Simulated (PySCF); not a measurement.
## Field gradients at the hydrogen positions

C6H9FO.
Structure used (GFN2-xTB), in Å, numbered top down from 1:
```
atom  x, y, z in Å
O1     2.192    0.320    0.481
C2     1.131   -0.040   -0.367
C3     0.220    1.183   -0.618
C4    -1.088    0.647   -0.034
C5    -0.603   -0.018    1.266
C6     0.099   -0.979    0.290
C7    -1.121   -0.774   -0.611
F8    -0.945   -0.923   -1.964
H9     2.719   -0.461    0.676
H10    1.515   -0.467   -1.303
H11    0.597    2.047   -0.074
H12    0.134    1.425   -1.675
H13   -1.956    1.298   -0.068
H14   -1.394   -0.486    1.844
H15    0.049    0.574    1.901
H16    0.440   -1.968    0.584
H17   -1.996   -1.366   -0.339
```

Level: PBE0/pcSseg-1 (PySCF, non-relativistic); Q(2H) = 0.00286 b; rigid geometry, the same for H and D, with no vibrational averaging.

Task: Rank these positions by the coupling χzz of a deuteron there, largest first.
A. H17 (methine hydrogen)
B. H9 (hydroxyl hydrogen)
C. H11 (methylene hydrogen)
D. H14 (methylene hydrogen)
E. H10 (methine hydrogen)

Result: B (317 kHz), D (213 kHz), C (209 kHz), A (200 kHz), E (192 kHz).

Task: What are Vzz, η and χzz (234.96 MHz × Q × Vzz) at all hydrogens?

Result: 
```tsv
atom	bonded to	bond length (Å)	Vzz (au)	η	χzz (kHz)
H9	O1	0.963	0.4714	0.14	317
H10	C2	1.098	0.2850	0.06	192
H11	C3	1.088	0.3110	0.01	209
H12	C3	1.088	0.3116	0.01	209
H13	C4	1.085	0.3199	0.01	215
H14	C5	1.087	0.3172	0.04	213
H15	C5	1.086	0.3137	0.03	211
H16	C6	1.087	0.3186	0.01	214
H17	C7	1.091	0.2979	0.10	200
```

Task: Average by the element that carries the hydrogen.

Result: on O: 317 kHz over 1 position, mean bond length 0.963 Å; on C: 208 kHz over 8 positions, mean bond length 1.089 Å.

Task: How does χzz go with the bond length over the 8 C–H bonds?

Result: A straight-line fit has a slope of -18.5 kHz for each 0.01 Å, with a correlation coefficient of -0.98, over lengths from 1.085 to 1.098 Å. The longer bonds have the smaller couplings here.

Task: A static deuteron (I = 1) shows a doublet split by (3/2)χ, (3/4)χ(1 + η) and (3/4)χ(1 − η) with the field along z, y and x of the gradient. What are these for H16?

Result: With |χ| = 214.1 kHz and η = 0.014: 321, 163 and 158 kHz, to first order and without motion.

Geometry: GFN2-xTB, one conformer, isolated molecule. GFN2-xTB bond lengths can be off by several hundredths of an ångström, more for odd bonds, and the gradients follow them. With a basis this small, the couplings can be 20 % off.

The PBE0/pcSseg-1 NMR shielding run behind this (17 atoms in its input) needed 43 s on one thread of Arm Neoverse N1, with a peak memory of 0.88 GiB. The host was shared with other jobs.
